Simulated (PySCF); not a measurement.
Isomers of C4H12GeO, mass 150.010 u with the commonest isotopes. Method: PBE0-D3(BJ)/def2-SVP geometry optimisation, gas phase (PySCF). One conformer each, none proved a minimum here; rigid rotors.

Question: Order these by radius of gyration √(Σ m r²/M), smallest first.
A. `[H][Ge]([H])([H])[O]C(C)(C)C` (Ge(OtBu)H3)
B. `[CH3:1][CH2:2][C@@H:3]([CH3:4])[O:5][GeH3:6]` with C1–C2–C3–C4 178°, C2–C3–O5–Ge6 157°
C. Ge(OMe)Me3, `C[O][Ge]([CH3])([CH3])[CH3]`
D. `[CH3][GeH2][O]C(C)C` (GeH2Me(OiPr))

Answer: C (1.548 Å), A (1.786 Å), D (1.843 Å), B (1.919 Å).

Question: Order these by rotational constant C, largest first.
A. GeH2Me(OiPr) (`[H][Ge]([H])([CH3])[O]C(C)C`)
B. `[CH3:1][CH2:2][C@@H:3]([CH3:4])[O:5][GeH3:6]` with C1–C2–C3–C4 178°, C2–C3–O5–Ge6 157°
C. Ge(OMe)Me3 (`C[O][Ge]([CH3])([CH3])[CH3]`)
D. `[H][Ge]([H])([H])[O]C(C)(C)C` (Ge(OtBu)H3)

Answer: C (1868 MHz), D (1203 MHz), A (1028 MHz), B (940.3 MHz).

Question: Order these by rotational constant A, smallest first.
A. `[CH3:1][CH2:2][C@@H:3]([CH3:4])[O:5][GeH3:6]` with C1–C2–C3–C4 178°, C2–C3–O5–Ge6 157°
B. `C[O][Ge]([CH3])([CH3])[CH3]` (Ge(OMe)Me3)
C. Ge(OtBu)H3, `C([O][GeH3])(C)(C)C`
D. GeH2Me(OiPr), `[H][Ge]([H])([CH3])[O]C(C)C`

Answer: B (2834 MHz), A (3805 MHz), C (4314 MHz), D (5097 MHz).

```json
{"SMILES": "[H][Ge]([H])([CH3])[O]C(C)C", "point group": "C1", "Ia (u·Å²)": "99.15", "Ib (u·Å²)": "428.51", "Ic (u·Å²)": "491.42", "κ": "-0.93", "μa (D)": "0.57", "μb (D)": "0.35", "μc (D)": "0.47"}
{"SMILES": "C[O][Ge]([CH3])([CH3])[CH3]", "point group": "near Cs", "Ia (u·Å²)": "178.31", "Ib (u·Å²)": "270.21", "Ic (u·Å²)": "270.53", "κ": "-1.00", "μa (D)": "0.77", "μb (D)": "1.30", "μc (D)": "0.46"}
{"SMILES": "[H][Ge]([H])([H])[O]C(C)(C)C", "point group": "C1", "Ia (u·Å²)": "117.15", "Ib (u·Å²)": "419.99", "Ic (u·Å²)": "420.24", "κ": "-1.00", "μa (D)": "0.16", "μb (D)": "0.33", "μc (D)": "1.08"}
{"SMILES": "CC[C@@H](C)[O][GeH3]", "point group": "C1", "Ia (u·Å²)": "132.82", "Ib (u·Å²)": "434.84", "Ic (u·Å²)": "537.45", "κ": "-0.85", "μa (D)": "0.36", "μb (D)": "0.54", "μc (D)": "0.85"}
```

Run times: 4 timed runs behind this (PBE0-D3(BJ)/def2-SVP geometry optimisation; inputs of 18 atoms) took 1.8 to 4.3 min of wall time each, on one thread of various AMD EPYC, Arm Neoverse and Intel Xeon processors (where recorded). Some hosts were shared, so the times are rough.
